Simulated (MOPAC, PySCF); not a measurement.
C₄H₆O, SMILES `C=CC(=C)O` (C–C–C–O torsion 9°, C–C–O–H torsion -158°), neutral singlet in the gas phase. 

Cartesian coordinates (Å):
SMILES: C=C(O)C=C
```xyz
11

C      1.7759     0.0732     0.3438
C      0.6520    -0.5028    -0.0692
C     -0.6716     0.1265    -0.0608
C     -1.7878    -0.5613    -0.2911
O     -0.7426     1.4545     0.2351
H      1.8019     1.0714     0.7656
H      2.7200    -0.4513     0.3013
H      0.6726    -1.5187    -0.4453
H     -2.7517    -0.0740    -0.2747
H     -1.7388    -1.6235    -0.4754
H      0.1014     1.8715     0.0355
```
Charge 0, spin multiplicity 1.

All levels are single points at this geometry (M06-2X/def2-TZVP); Pople sets use spherical d functions. Orbital energies aren't observables, and empty levels follow the basis.

AM1 in MOPAC gives gap (eV) = 9.51.

Task: Estimate the gap (eV) from each of these levels: B3LYP-D3(BJ)/def2-TZVP in PySCF; M06-2X/def2-TZVP in PySCF; PBE-D3(BJ)/def2-TZVP in PySCF; B3LYP/6-31G* in PySCF; BP86/6-31G* in PySCF; M06-2X/6-31G* in PySCF; PBE/6-31G* in PySCF; SVWN5/6-31G* in PySCF; HF/3-21G in PySCF; HF/6-31G* in PySCF; HF/STO-3G in PySCF; PM7 in MOPAC.

Result: 
```json
[
 {"level": "B3LYP-D3(BJ)/def2-TZVP in PySCF", "gap (eV)": "5.27"},
 {"level": "M06-2X/def2-TZVP in PySCF", "gap (eV)": "7.71"},
 {"level": "PBE-D3(BJ)/def2-TZVP in PySCF", "gap (eV)": "3.70"},
 {"level": "B3LYP/6-31G* in PySCF", "gap (eV)": "5.39"},
 {"level": "BP86/6-31G* in PySCF", "gap (eV)": "3.76"},
 {"level": "M06-2X/6-31G* in PySCF", "gap (eV)": "7.86"},
 {"level": "PBE/6-31G* in PySCF", "gap (eV)": "3.75"},
 {"level": "SVWN5/6-31G* in PySCF", "gap (eV)": "3.71"},
 {"level": "HF/3-21G in PySCF", "gap (eV)": "11.96"},
 {"level": "HF/6-31G* in PySCF", "gap (eV)": "12.02"},
 {"level": "HF/STO-3G in PySCF", "gap (eV)": "13.50"},
 {"level": "PM7 in MOPAC", "gap (eV)": "9.34"}
]
```
